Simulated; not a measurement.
Input (wB97X-V/def2-TZVP):

Input:
```yaml
crystal:
  periodic: [false, false, false]
  atoms:
    - {symbol: Si, position_ang: [0.84824678, -0.59641019, 0.04507869]}
    - {symbol: Cl, position_ang: [-0.79182118, 0.65985134, -0.04806900]}
    - {symbol: H, position_ang: [0.77772322, -1.36293283, 1.31430731]}
    - {symbol: H, position_ang: [0.80778190, -1.50479739, -1.12823590]}
basis:
  gaussian:
    orbitals: def2-TZVP
hamiltonian:
  xc: {name: wB97X-V}
magnetization: {spin_polarized: true, initial_magnetization: 1}
relax: {f_tol: 0.003, max_steps: 100}
```

Output:

```
Functional definition: wB97X-V
integrals: 0.03 GiB planned
603 factors; their error is unknown
integrals: 0.06 GiB planned
155 factors; integrals over basis functions are off by at most 7.7e-6 eV
mean field: 0.41 GiB planned
mean field evaluation 1: about -20429.4745 eV, gradient 7.6e0 eV
mean field evaluation 2: about -20429.8165 eV, gradient 4.8e0 eV
mean field evaluation 4: about -20429.9356 eV, gradient 2.9e-1 eV
mean field evaluation 8: about -20429.9860 eV, gradient 1.2e-2 eV
mean field evaluation 16: about -20429.9861 eV, gradient 3.4e-5 eV
mean field -20429.98605156 eV, -750.7881394530 hartree, gradient 3.4e-5 eV, S^2 0.751855; 0 other end points of the search recorded, 0 dependent functions left out
the calculation of the forces begins
reference -20429.98605077 eV, -750.7881394239 hartree; 17, 16 occupied and 69, 70 virtual orbitals, 603 factors
relax step   1: F+E_penalty+E_count = -20429.98605156 eV  Δ(F+E_penalty+E_count) = +0.000e0 eV  max|allowed force component| = 1.987e-1 eV/Å  Δτ_max = 0.0000 Å  (30 SCF iters, accepted)
these checks for a lower state are left out or cut short: starts, cluster_reference, orbital_swaps, neighbouring_geometries, increment
integrals: 0.03 GiB planned
603 factors; their error is unknown
integrals: 0.06 GiB planned
155 factors; integrals over basis functions are off by at most 7.6e-6 eV
mean field: 0.41 GiB planned
mean field -20429.98779221 eV, -750.7882034205 hartree, gradient 5.4e-5 eV, S^2 0.751855; 0 other end points of the search recorded, 0 dependent functions left out
the calculation of the forces begins
reference -20429.98779142 eV, -750.7882033917 hartree; 17, 16 occupied and 69, 70 virtual orbitals, 603 factors
relax step   2: F+E_penalty+E_count = -20429.98779221 eV  Δ(F+E_penalty+E_count) = -1.741e-3 eV  max|allowed force component| = 2.402e-2 eV/Å  Δτ_max = 0.0103 Å  (32 SCF iters, accepted)
these checks for a lower state are left out or cut short: starts, cluster_reference, orbital_swaps, neighbouring_geometries, increment
integrals: 0.03 GiB planned
603 factors; their error is unknown
integrals: 0.06 GiB planned
155 factors; integrals over basis functions are off by at most 7.6e-6 eV
mean field: 0.41 GiB planned
mean field -20429.98782990 eV, -750.7882048058 hartree, gradient 2.0e-5 eV, S^2 0.751853; 0 other end points of the search recorded, 0 dependent functions left out
the calculation of the forces begins
reference -20429.98782912 eV, -750.7882047770 hartree; 17, 16 occupied and 69, 70 virtual orbitals, 603 factors
relax step   3: F+E_penalty+E_count = -20429.98782990 eV  Δ(F+E_penalty+E_count) = -3.770e-5 eV  max|allowed force component| = 5.627e-3 eV/Å  Δτ_max = 0.0023 Å  (27 SCF iters, accepted)
these checks for a lower state are left out or cut short: starts, cluster_reference, orbital_swaps, neighbouring_geometries, increment
integrals: 0.03 GiB planned
603 factors; their error is unknown
integrals: 0.06 GiB planned
155 factors; integrals over basis functions are off by at most 7.6e-6 eV
mean field: 0.41 GiB planned
mean field evaluation 32: about -20429.9878 eV, gradient 1.8e-2 eV
mean field -20429.98783227 eV, -750.7882048928 hartree, gradient 2.0e-5 eV, S^2 0.751853; 0 other end points of the search recorded, 0 dependent functions left out
the calculation of the forces begins
reference -20429.98783149 eV, -750.7882048640 hartree; 17, 16 occupied and 69, 70 virtual orbitals, 603 factors
relax step   4: F+E_penalty+E_count = -20429.98783227 eV  Δ(F+E_penalty+E_count) = -2.367e-6 eV  max|allowed force component| = 5.137e-4 eV/Å  Δτ_max = 0.0006 Å  (24 SCF iters, accepted)
integrals: 0.03 GiB planned
603 factors; their error is unknown
integrals: 0.06 GiB planned
155 factors; integrals over basis functions are off by at most 7.6e-6 eV
mean field: 0.41 GiB planned
mean field -20429.98783227 eV, -750.7882048928 hartree, gradient 2.0e-5 eV, S^2 0.751853; 1 other end points of the search recorded, 0 dependent functions left out
the calculation of the forces begins
reference -20429.98783149 eV, -750.7882048640 hartree; 17, 16 occupied and 69, 70 virtual orbitals, 603 factors
Total energy: -20429.98783149 eV, -750.7882048640 hartree
Atom 0 at     0.843246    -0.595314     0.044953 Å, force     0.000075     0.000181    -0.000010 eV/Å
Atom 1 at    -0.784936     0.653474    -0.047614 Å, force    -0.000239     0.000283    -0.000019 eV/Å
Atom 2 at     0.776759    -1.360189     1.315918 Å, force     0.000076    -0.000203     0.000514 eV/Å
Atom 3 at     0.806861    -1.502260    -1.130177 Å, force     0.000088    -0.000261    -0.000485 eV/Å
Dipole moment:     0.187202    -0.158412     0.011504 e Å
```

It need not be the lowest isomer of its formula.
